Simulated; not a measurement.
A nudged elastic band was laid between two geometries of C2H8AlN + H2 (14 atoms, charge 0, multiplicity 1).

All numbers below come from RKS B3LYP-D4/def2-SVP.

```
movable images  : 7
climbing image  : yes
spring          : 5.0 eV/Å²
optimiser       : quadratic models (default)
start path      : through a guess of the saddle point
force threshold : 0.05 eV/Å
iteration limit : 60
end points      : relaxed
```

First end point:

```xyz
14
Properties=species:S:1:pos:R:3
Al -1.774 0.527 0.538
N -0.312 -0.274 -0.118
C 0.474 -1.246 0.621
C 0.200 -0.045 -1.456
H -2.526 1.550 -0.405
H -2.207 0.153 2.013
H 1.235 1.674 0.806
H 1.791 2.155 1.011
H 0.057 -1.407 1.628
H 0.502 -2.227 0.107
H 1.525 -0.915 0.742
H -0.420 0.688 -1.996
H 0.217 -0.978 -2.055
H 1.238 0.344 -1.436
```

Last end point:

```xyz
14
Properties=species:S:1:pos:R:3
Al -1.298 0.976 0.874
N 0.379 0.204 -0.077
C 0.962 -0.926 0.674
C 0.102 -0.138 -1.487
H -1.624 2.200 -0.113
H -2.260 -0.308 0.799
H 1.048 0.979 -0.061
H -0.652 1.334 2.299
H 1.192 -0.602 1.698
H 0.222 -1.738 0.726
H 1.878 -1.304 0.191
H -0.279 0.750 -2.009
H -0.674 -0.917 -1.517
H 1.005 -0.510 -1.999
```

Problem. Which bonds break or form, and what moves?

Solution. Bonds broken: H7–H8. Bonds formed: Al1–H8, N2–H7. C2H8AlN + H2 becomes C2H10AlN.

Problem. What energy profile does the band end with?

Solution. The forces met the threshold. The highest image is number 3 of 0 to 8, 0.74 eV above the first end and 1.42 eV above the last; the last end lies 0.67 eV below the first. A vibrational analysis at the climbing image gives one clearly imaginary mode, 1118i cm⁻¹: a first-order saddle point. The orbitals stay closed-shell, which can raise the energy where a bond breaks towards radicals; this wasn't checked here.

| image | path coordinate (Å) | energy (eV) | H7–H8 (Å) | Al1–H8 (Å) | N2–H7 (Å) |
| --- | --- | --- | --- | --- | --- |
| 0 | 0.00 | 0.00 | 0.76 | 3.95 | 2.65 |
| 1 | 1.09 | 0.01 | 0.76 | 3.41 | 2.75 |
| 2 | 2.19 | 0.09 | 0.77 | 2.55 | 2.42 |
| 3 | 3.28 | 0.74 | 0.98 | 1.85 | 1.47 |
| 4 | 4.11 | -0.42 | 1.93 | 1.62 | 1.03 |
| 5 | 4.93 | -0.60 | 2.50 | 1.61 | 1.02 |
| 6 | 5.76 | -0.62 | 2.62 | 1.61 | 1.02 |
| 7 | 6.59 | -0.66 | 2.75 | 1.60 | 1.02 |
| 8 | 7.41 | -0.67 | 2.93 | 1.61 | 1.02 |

Problem. What is the geometry of the highest image?

Solution. 
```xyz
14
Properties=species:S:1:pos:R:3:forces:R:3
Al -1.360 0.896 0.703 -0.02 0.00 0.00
N 0.120 -0.062 -0.058 0.02 0.00 0.01
C 0.669 -1.234 0.608 0.00 0.00 -0.01
C 0.378 -0.034 -1.489 0.00 -0.01 0.00
H -2.215 1.724 -0.341 0.00 0.00 0.00
H -1.915 0.299 2.061 0.00 0.00 0.00
H 0.421 1.191 0.639 0.00 -0.01 -0.01
H 0.089 1.960 1.150 0.01 0.01 0.00
H 0.534 -1.157 1.698 0.00 0.00 0.00
H 0.178 -2.171 0.277 0.00 0.00 0.00
H 1.752 -1.342 0.407 0.00 0.00 0.00
H 0.015 0.909 -1.928 0.00 0.00 0.00
H -0.128 -0.864 -2.021 0.00 0.00 0.00
H 1.460 -0.116 -1.707 0.00 0.00 0.00
```

Problem. What are the harmonic wavenumbers there?

Solution. 1118i, 117, 179, 211, 224, 280, 345, 499, 565, 621, 689, 756, 847, 969, 1079, 1100, 1168, 1194, 1273, 1423, 1433, 1455, 1456, 1464, 1480, 1496, 1750, 1873, 1932, 1939, 2969, 2976, 3028, 3034, 3098, 3101 cm⁻¹.

The band took 16 iterations and roughly 12 core-minutes.

Run time: 6.1 min on 2 threads of Intel(R) Xeon(R) Platinum 8375C CPU @ 2.90GHz (Ice Lake), on a shared host, peak memory 0.26 GiB.
